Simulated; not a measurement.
Computed with an electronic-structure code on PBE0-D4/def2-TZVP structures; ΔE is electronic, products minus reactants. CCSD(T)/CBS is the MP2 limit (def2-TZVPP, def2-QZVPP) plus CCSD(T) − MP2 in def2-TZVPP, frozen cores. DFT in def2-TZVPP. One conformer a species, not always the lowest.

Reaction (redistribution): `N[Si](Cl)(Cl)Cl` + `CC(C)O[SiH3]` → `N[SiH](Cl)Cl` + `CC(C)O[SiH2]Cl`

| level | ΔE (kJ/mol) | difference from CCSD(T)/CBS |
| --- | --- | --- |
| PBE-D4 | -16.8 | 2.1 |
| r2SCAN-D4 | -17.7 | 1.2 |
| PBE0-D4 | -16.9 | 2.0 |
| ωB97M-V | -17.6 | 1.3 |
| B2PLYP | -19.9 | -1.0 |
| PBE | -19.0 | -0.1 |
| HF/def2-TZVPP | -23.2 | -4.3 |
| MP2/def2-TZVPP | -17.4 | 1.5 |
| SCS-MP2/def2-TZVPP | -18.5 | 0.4 |
| CCSD/def2-TZVPP | -19.6 | -0.7 |
| CCSD(T)/def2-TZVPP | -18.9 | 0.0 |
| HF/def2-QZVPP | -23.6 | -4.7 |
| MP2/def2-QZVPP | -17.6 | 1.3 |
| SCS-MP2/def2-QZVPP | -18.9 | 0.0 |
| HF/CBS(def2) | -23.6 | -4.7 |
| CCSD/CBS(def2) | -19.6 | -0.7 |
| CCSD(T)/CBS | -18.9 | 0 |

Largest T1 diagnostic among the species: 0.010.

The D4 term adds +4.0 kJ/mol with B3LYP and +1.8 kJ/mol with PBE0; it sums over pairs of atoms, weighted by their polarisabilities, and B3LYP, whose exchange is more repulsive, gets the larger term. In def2-TZVPP, CCSD(T) changes the Hartree–Fock value by +4.3 kJ/mol (the triples alone add +0.7 kJ/mol) and MP2 changes it by +5.8 kJ/mol.

B3LYP here is the variant with VWN-RPA as its local correlation; programs differ in this.

CCSD(T)/CBS has its own doubt, a few kJ/mol and more with outer-core shells, so smaller differences from it don't rank the levels.

Wall times of runs on species here (7 to 15 atoms): PBE-D4/def2-TZVPP single point (4 runs), 1.9 to 11 s each on 2 to 4 threads, plus one NVIDIA H100 GPU for one of the runs; PBE0-D4/def2-TZVP vibrational analysis (3 runs), 82 s to 4.1 min each on 2 to 4 threads. They ran on AMD EPYC 7R13 or Arm Neoverse V2. The hosts and some GPUs were shared with other jobs. The program was a development build.
